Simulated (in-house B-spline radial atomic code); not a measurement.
Binding energies in Cs XXII (Cs21+)

NIST's tabulated ground configuration is [Ar] 3d10 4s2 4p4; each binding energy is the energy of the ion with one electron taken from that subshell, relaxed, less that of the parent. Method: Dirac-Hartree-Fock, average of configuration, Fermi nucleus of rms radius 4.8041 fm. Calculated with an all-electron radial atomic-structure program (B-spline basis). Energies include first-order Breit, QED and recoil terms.

```json
{"subshell": "1s", "X-ray name": "K", "binding energy (eV)": "36610.8", "-ε (eV)": "36794.8", "relaxation (eV)": "52.5"}
{"subshell": "2s", "X-ray name": "L1", "binding energy (eV)": "6340.9", "-ε (eV)": "6377.2", "relaxation (eV)": "22.0"}
{"subshell": "3s", "X-ray name": "M1", "binding energy (eV)": "1806.7", "-ε (eV)": "1814.2", "relaxation (eV)": "4.8"}
{"subshell": "3d3/2", "X-ray name": "M4", "binding energy (eV)": "1329.6", "-ε (eV)": "1336.7", "relaxation (eV)": "6.3"}
{"subshell": "3d5/2", "X-ray name": "M5", "binding energy (eV)": "1315.2", "-ε (eV)": "1321.7", "relaxation (eV)": "6.1"}
{"subshell": "4s", "X-ray name": "N1", "binding energy (eV)": "741.6", "-ε (eV)": "742.8", "relaxation (eV)": "0.5"}
{"subshell": "4p", "X-ray name": "N2,3", "binding energy (eV)": "671.2", "-ε (eV)": "672.1", "relaxation (eV)": "0.5"}
```

Relaxation = -ε minus the binding energy without Breit, QED and recoil terms.

Q: What does it cost to remove both a 3d5/2 and a 4s electron?

A: 2102 eV, which is 45.23 eV more than the two single binding energies together.

Q: What does it cost to remove both a 1s and a 4p electron?

A: 37333 eV, which is 51.21 eV more than the two single binding energies together.

Q: What does it cost to remove two 1s electrons?

A: 74164 eV, which is 942.8 eV more than the two single binding energies together.

Run times: 17 timed runs behind this needed 0.52 to 0.77 s of wall time each (median 0.57 s), on one thread (processor not recorded).
